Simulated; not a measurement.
Born–Oppenheimer molecular dynamics of C2H8N2Si (13 atoms, charge 0, multiplicity 1). It starts at the highest image of a converged band. Of that band: Neighbouring images differ by up to 1.6 eV, so the band resolves the path poorly. A vibrational analysis at the climbing image gives one clearly imaginary mode, 1205i cm⁻¹: a first-order saddle point.

Computed with RKS PBE0/def2-SVP.

| Quantity | Value |
| --- | --- |
| ensemble | NVE (velocity Verlet) |
| time step | 0.5 fs |
| steps asked | 200 |
| starting velocities drawn for | 100 K |
| seed | 2939 |

Frames 5 fs apart, positions in Å, forces in eV/Å.

Velocities at 20.0 fs (Å/ps):

```
C 1.10 2.54 -2.67
Si -1.13 -2.60 2.77
N -0.51 -0.43 -1.46
C -0.77 -0.36 3.62
N -1.73 -3.38 1.03
H 1.99 0.77 6.04
H -5.13 15.12 -7.29
H 5.92 1.43 -0.25
H 7.04 10.37 5.55
H -3.55 1.91 -3.65
H 1.68 17.64 3.14
H 42.53 44.14 -68.67
H 8.20 8.08 -17.36
```

```xyz
13
Properties=species:S:1:pos:R:3:forces:R:3 time_fs=20.0 energy_less_start_eV=-0.425 T=399
C -1.062 1.275 0.017 0.07 -0.70 -0.10
Si 0.157 -0.104 0.300 -0.03 0.25 0.06
N 1.493 0.559 1.135 0.13 -0.29 0.13
C -0.192 -1.850 0.238 -0.09 0.00 -0.63
N 0.461 -0.916 -1.310 -1.09 -0.42 -0.11
H -1.448 1.587 0.984 -0.15 0.26 0.42
H -0.567 2.108 -0.463 0.08 0.69 -0.36
H -1.911 0.916 -0.576 -0.04 0.10 -0.18
H 2.193 -0.050 1.552 -0.08 0.22 -0.11
H 1.798 1.521 1.017 -0.02 -0.20 0.07
H -1.244 -2.029 -0.091 0.21 0.01 0.32
H 1.070 -1.706 -1.442 0.62 0.06 -0.16
H -0.215 -0.868 -2.093 0.40 0.03 0.63
13
Properties=species:S:1:pos:R:3:forces:R:3 time_fs=25.0 energy_less_start_eV=-0.400 T=382
C -1.054 1.288 0.005 0.12 0.68 0.15
Si 0.152 -0.116 0.314 0.35 0.94 -0.52
N 1.492 0.555 1.129 -0.01 -0.11 0.11
C -0.194 -1.852 0.249 0.60 -0.16 -0.97
N 0.448 -0.941 -1.307 1.49 -1.43 -0.01
H -1.440 1.605 1.007 0.07 -0.06 -0.58
H -0.612 2.194 -0.500 -0.26 -0.64 0.39
H -1.902 0.930 -0.602 0.02 0.09 0.08
H 2.219 0.014 1.568 0.10 -0.28 0.06
H 1.774 1.515 1.004 -0.05 0.22 -0.02
H -1.246 -1.955 -0.053 -0.29 -0.28 -0.04
H 1.292 -1.428 -1.743 -1.22 0.83 1.53
H -0.155 -0.817 -2.102 -0.93 0.20 -0.19
13
Properties=species:S:1:pos:R:3:forces:R:3 time_fs=30.0 energy_less_start_eV=-0.277 T=295
C -1.043 1.307 -0.005 -0.27 -0.80 0.01
Si 0.149 -0.119 0.323 0.20 1.07 -0.95
N 1.493 0.550 1.126 0.49 0.21 0.24
C -0.186 -1.857 0.240 0.18 -0.43 -0.79
N 0.446 -0.984 -1.306 -1.98 0.98 0.23
H -1.436 1.627 0.955 -0.36 0.16 0.51
H -0.683 2.201 -0.488 0.65 0.57 -0.38
H -1.893 0.959 -0.614 -0.04 -0.10 0.09
H 2.244 0.038 1.582 -0.26 -0.06 -0.15
H 1.733 1.530 0.994 -0.09 -0.19 0.08
H -1.276 -1.940 -0.015 0.49 -0.27 -0.21
H 1.345 -1.027 -1.762 0.66 -0.79 0.46
H -0.224 -0.739 -2.067 0.32 -0.35 0.85
13
Properties=species:S:1:pos:R:3:forces:R:3 time_fs=35.0 energy_less_start_eV=-0.135 T=196
C -1.037 1.319 -0.013 -0.22 0.84 0.36
Si 0.148 -0.114 0.324 -0.36 0.36 -0.32
N 1.499 0.547 1.125 -0.20 0.00 -0.21
C -0.171 -1.869 0.216 1.15 0.22 -0.29
N 0.426 -1.014 -1.300 0.53 0.88 1.63
H -1.484 1.667 0.955 0.28 -0.20 -0.45
H -0.648 2.253 -0.514 -0.02 -0.79 0.33
H -1.893 0.969 -0.611 0.02 -0.06 -0.08
H 2.237 0.032 1.576 0.15 -0.15 0.07
H 1.683 1.531 1.000 0.22 0.18 0.15
H -1.233 -1.993 -0.032 -0.20 -0.29 -0.44
H 1.399 -0.785 -1.612 -1.05 -1.14 0.23
H -0.289 -0.712 -1.929 -0.29 0.13 -0.97
13
Properties=species:S:1:pos:R:3:forces:R:3 time_fs=40.0 energy_less_start_eV=-0.202 T=243
C -1.036 1.340 -0.017 -0.26 -1.06 -0.07
Si 0.143 -0.105 0.324 -1.09 -0.04 0.45
N 1.504 0.545 1.122 0.07 0.08 -0.19
C -0.137 -1.878 0.185 0.33 0.52 -0.77
N 0.400 -1.029 -1.270 -2.01 0.66 1.19
H -1.495 1.682 0.907 -0.08 0.22 0.55
H -0.587 2.195 -0.504 0.30 0.54 -0.38
H -1.884 0.967 -0.622 0.22 0.11 -0.08
H 2.239 0.008 1.572 -0.12 0.12 -0.08
H 1.676 1.544 1.044 0.19 -0.21 0.18
H -1.189 -2.104 -0.132 0.54 -0.03 0.21
H 1.350 -0.777 -1.444 0.93 -0.63 -0.88
H -0.331 -0.695 -1.919 0.97 -0.28 -0.12
13
Properties=species:S:1:pos:R:3:forces:R:3 time_fs=45.0 energy_less_start_eV=-0.543 T=482
C -1.038 1.349 -0.019 0.56 0.31 0.20
Si 0.130 -0.096 0.326 -0.96 -0.08 0.92
N 1.510 0.544 1.115 -0.05 -0.06 -0.17
C -0.094 -1.876 0.139 0.60 0.91 -0.82
N 0.356 -1.032 -1.219 1.77 0.80 0.16
H -1.499 1.725 0.924 0.25 -0.08 -0.44
H -0.495 2.186 -0.535 -0.47 -0.38 0.34
H -1.844 0.983 -0.662 -0.20 0.07 -0.17
H 2.229 -0.008 1.560 0.00 -0.17 0.03
H 1.714 1.534 1.126 0.00 0.08 0.01
H -1.066 -2.238 -0.196 -0.39 -0.30 0.43
H 1.370 -0.953 -1.440 -0.92 -0.81 -0.25
H -0.225 -0.722 -1.993 -0.19 -0.28 -0.24
13
Properties=species:S:1:pos:R:3:forces:R:3 time_fs=50.0 energy_less_start_eV=-0.689 T=584
C -1.032 1.357 -0.020 -0.06 -0.68 -0.60
Si 0.109 -0.088 0.337 -0.10 0.01 1.42
N 1.515 0.542 1.107 0.00 -0.05 0.08
C -0.043 -1.857 0.077 -1.16 0.32 -0.18
N 0.333 -1.023 -1.169 1.92 -0.46 -2.71
H -1.468 1.766 0.889 -0.26 0.10 0.26
H -0.471 2.143 -0.522 0.22 0.49 -0.18
H -1.826 1.021 -0.721 0.12 0.17 0.39
H 2.208 -0.052 1.548 -0.14 -0.10 -0.07
H 1.749 1.524 1.212 -0.19 -0.07 -0.09
H -0.980 -2.420 -0.151 0.46 0.25 0.58
H 1.262 -1.308 -1.509 -0.06 0.27 0.28
H -0.143 -0.820 -2.074 -0.76 -0.26 0.81
13
Properties=species:S:1:pos:R:3:forces:R:3 time_fs=55.0 energy_less_start_eV=-0.497 T=450
C -1.023 1.359 -0.030 0.45 0.96 0.01
Si 0.087 -0.081 0.360 0.66 -0.56 1.45
N 1.520 0.539 1.098 -0.38 -0.23 0.01
C -0.012 -1.830 0.016 -1.06 0.79 2.47
N 0.344 -1.023 -1.162 1.20 -2.22 -3.57
H -1.474 1.814 0.876 0.06 -0.26 -0.21
H -0.431 2.167 -0.522 -0.19 -0.24 0.19
H -1.813 1.087 -0.725 -0.43 -0.18 -0.18
H 2.161 -0.121 1.524 -0.02 0.08 -0.01
H 1.748 1.508 1.280 -0.06 0.00 -0.03
H -0.827 -2.561 0.005 -0.03 0.14 -0.27
H 1.135 -1.575 -1.525 0.54 1.36 -0.09
H -0.238 -0.969 -2.014 -0.74 0.36 0.23
13
Properties=species:S:1:pos:R:3:forces:R:3 time_fs=60.0 energy_less_start_eV=-0.581 T=508
C -1.010 1.374 -0.043 -0.66 0.22 -0.38
Si 0.071 -0.078 0.394 0.84 -0.90 0.22
N 1.518 0.533 1.090 -0.51 -0.10 0.06
C -0.002 -1.789 0.000 -0.43 0.65 2.87
N 0.367 -1.056 -1.211 -1.77 -1.47 -1.94
H -1.480 1.817 0.845 -0.02 -0.02 0.22
H -0.410 2.171 -0.500 0.08 0.13 -0.14
H -1.852 1.125 -0.734 0.51 -0.02 0.28
H 2.114 -0.174 1.501 0.19 0.12 0.11
H 1.731 1.489 1.341 0.05 0.00 0.02
H -0.659 -2.661 0.111 0.09 0.26 -0.60
H 1.152 -1.586 -1.589 0.32 0.89 -0.68
H -0.448 -1.045 -1.885 1.30 0.24 -0.05
13
Properties=species:S:1:pos:R:3:forces:R:3 time_fs=65.0 energy_less_start_eV=-0.698 T=591
C -1.006 1.395 -0.059 0.39 0.25 0.93
Si 0.061 -0.082 0.429 0.56 0.21 -1.16
N 1.509 0.525 1.085 0.11 0.13 0.65
C 0.001 -1.736 0.035 0.44 -0.73 0.06
N 0.370 -1.111 -1.289 -0.21 -0.10 1.48
H -1.483 1.809 0.849 0.10 0.09 -0.03
H -0.380 2.190 -0.501 -0.11 -0.05 -0.01
H -1.824 1.145 -0.718 -0.34 -0.27 -0.55
H 2.100 -0.194 1.496 0.05 0.21 -0.03
H 1.720 1.465 1.403 -0.04 -0.07 -0.09
H -0.484 -2.709 0.094 -0.07 0.09 -0.01
H 1.237 -1.405 -1.782 -0.74 0.25 0.36
H -0.472 -1.065 -1.823 -0.13 0.01 -1.60
13
Properties=species:S:1:pos:R:3:forces:R:3 time_fs=70.0 energy_less_start_eV=-0.403 T=383
C -0.999 1.419 -0.061 -0.29 -0.50 0.17
Si 0.056 -0.083 0.456 0.17 1.66 -1.76
N 1.500 0.519 1.089 0.33 0.36 0.84
C 0.011 -1.699 0.073 0.72 -2.36 -2.47
N 0.358 -1.169 -1.349 -1.94 1.18 0.58
H -1.472 1.823 0.853 -0.05 0.14 -0.18
H -0.367 2.207 -0.511 -0.12 -0.11 0.05
H -1.814 1.123 -0.772 0.57 0.18 0.46
H 2.110 -0.180 1.492 0.18 -0.13 0.00
H 1.703 1.440 1.450 -0.07 0.26 -0.06
H -0.321 -2.731 0.073 -0.18 0.01 0.56
H 1.219 -1.152 -1.917 0.14 -0.49 1.19
H -0.427 -1.086 -2.028 0.53 -0.19 0.62
13
Properties=species:S:1:pos:R:3:forces:R:3 time_fs=75.0 energy_less_start_eV=-0.409 T=388
C -0.993 1.434 -0.057 0.80 -0.40 0.75
Si 0.053 -0.072 0.468 -0.05 0.87 -1.54
N 1.498 0.519 1.109 0.54 0.53 0.97
C 0.035 -1.703 0.065 0.41 -1.15 -2.73
N 0.319 -1.208 -1.392 -0.13 0.93 1.76
H -1.476 1.871 0.825 -0.22 0.09 0.04
H -0.370 2.209 -0.516 0.19 0.11 -0.06
H -1.732 1.118 -0.774 -0.65 -0.21 -0.41
H 2.146 -0.175 1.481 -0.09 0.17 -0.11
H 1.668 1.453 1.476 -0.02 -0.11 -0.12
H -0.201 -2.755 0.169 -0.15 -0.03 0.34
H 1.236 -1.020 -1.805 0.25 -0.51 0.86
H -0.324 -1.149 -2.173 -0.88 -0.29 0.24
```

Of the whole run (100 fs, mean temperature of the second half 440 K): The conserved energy stayed within 0.075 meV per atom of its start (net change -0.0071 meV per atom), so the integration is sound. The kinetic energy rose, since the run started high on the potential surface and went downhill. A run of 0.1 ps of so small a system gives no equilibrium averages. The orbitals stay closed-shell, which can raise the energy where a bond breaks towards radicals; this wasn't checked here.

Time of the run: 5.5 min on 2 threads of Intel(R) Xeon(R) 6975P-C (Granite Rapids) (shared host), peak memory 0.28 GiB.
